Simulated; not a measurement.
`O[SiH2]C[SiH2]Cl` + H–F → `F[SiH2]Cl` + `C[SiH2]O`  (ligand exchange at the Si–C bond)

Isolated molecules relaxed with PBE0-D4/def2-TZVP; ΔE leaves out vibrations. CCSD(T)/CBS adds triple-zeta CCSD(T) − MP2 to the extrapolated MP2 energy (def2 sets, frozen cores). This one scheme is used for every species. Functionals use def2-TZVPP. B3LYP here is the variant with VWN-RPA as its local correlation; programs differ in this. Each species was taken in one conformer, which may not be the lowest.

`O[SiH2]C[SiH2]Cl`:

```xyz
12

O    -0.646    1.297   -1.609
Si    0.475    1.365   -0.400
C     0.743   -0.309    0.388
Si   -0.830   -1.260    0.661
Cl   -0.460   -2.922    1.829
H    -0.393    0.907   -2.446
H     1.772    1.886   -0.913
H    -0.089    2.300    0.602
H     1.233   -0.155    1.357
H     1.419   -0.915   -0.223
H    -1.838   -0.442    1.376
H    -1.388   -1.753   -0.620
```

H–F:

Cartesian coordinates in Å:
```
F 0.156 -0.283 0.327
H -0.156 0.283 -0.327
```

`F[SiH2]Cl`:

Z-matrix (Å, degrees):
```
Si
F 1 1.589
Cl 1 2.036 2 108.8
H 1 1.475 2 108.3 3 -118.2
H 1 1.475 2 108.3 3 118.2
```

`C[SiH2]O`:

Cartesian coordinates in Å:
```
C 0.936 -0.011 -0.707
Si -0.754 0.078 0.072
O -0.802 -0.625 1.566
H 0.913 0.424 -1.711
H 1.272 -1.047 -0.794
H 1.676 0.542 -0.123
H -1.743 -0.674 -0.738
H -1.172 1.508 0.157
H -0.326 -0.196 2.276
```

| level | ΔE (kJ/mol) | difference from CCSD(T)/CBS |
| --- | --- | --- |
| PBE-D4 | -117.7 | 6.9 |
| r2SCAN-D4 | -131.3 | -6.7 |
| PBE0-D4 | -118.1 | 6.5 |
| B3LYP-D4 | -130.7 | -6.1 |
| ωB97X-V | -129.8 | -5.2 |
| ωB97M-V | -128.5 | -3.9 |
| B2PLYP | -138.5 | -13.9 |
| PBE | -126.0 | -1.4 |
| r2SCAN | -133.7 | -9.1 |
| PBE0 | -125.6 | -1.0 |
| B3LYP | -144.0 | -19.4 |
| HF/def2-TZVPP | -154.4 | -29.8 |
| MP2/def2-TZVPP | -124.1 | 0.5 |
| SCS-MP2/def2-TZVPP | -131.7 | -7.1 |
| CCSD/def2-TZVPP | -129.8 | -5.2 |
| CCSD(T)/def2-TZVPP | -125.8 | -1.2 |
| HF/def2-QZVPP | -156.7 | -32.1 |
| MP2/def2-QZVPP | -124.2 | 0.4 |
| SCS-MP2/def2-QZVPP | -131.8 | -7.2 |
| HF/CBS(def2) | -157.0 | -32.4 |
| MP2/CBS(def2) | -122.9 | 1.7 |
| CCSD/CBS(def2) | -128.6 | -4.0 |
| CCSD(T)/CBS | -124.6 | 0 |

Largest T1 diagnostic among the species: 0.010.

In def2-TZVPP, CCSD(T) changes the Hartree–Fock value by +28.6 kJ/mol (the triples alone add +3.9 kJ/mol) and MP2 changes it by +30.3 kJ/mol. The D4 term adds +13.3 kJ/mol with B3LYP and +7.5 kJ/mol with PBE0; it sums over pairs of atoms, weighted by their polarisabilities, and B3LYP, whose exchange is more repulsive, gets the larger term.

CCSD(T)/CBS has its own doubt, a few kJ/mol and more with outer-core shells, so smaller differences from it don't rank the levels.

Wall times of runs on species here (2 to 12 atoms): PBE0-D4/def2-TZVPP single point (4 runs), 0.15 to 5.5 s each on 2 to 4 threads; B3LYP-D4/def2-TZVPP single point (4 runs), 0.25 to 8.5 s each on 2 to 4 threads; wB97X-V/def2-TZVPP single point (4 runs), 0.4 to 11 s each on 2 to 4 threads; CCSD(T)/def2-QZVPP single point (3 runs), 0.75 to 14 s each on 2 threads, plus one NVIDIA H100 GPU for 2 of the runs; PBE0-D4/def2-TZVP vibrational analysis (3 runs), 1.2 s to 2.1 min each on 2 threads; CCSD(T)/def2-TZVPP single point (4 runs), 0.25 s to 4.1 min each on 2 to 4 threads. They ran on AMD EPYC 7R13 or Arm Neoverse V2 (where recorded). Some hosts and some GPUs were shared with other jobs. The program was a development build.
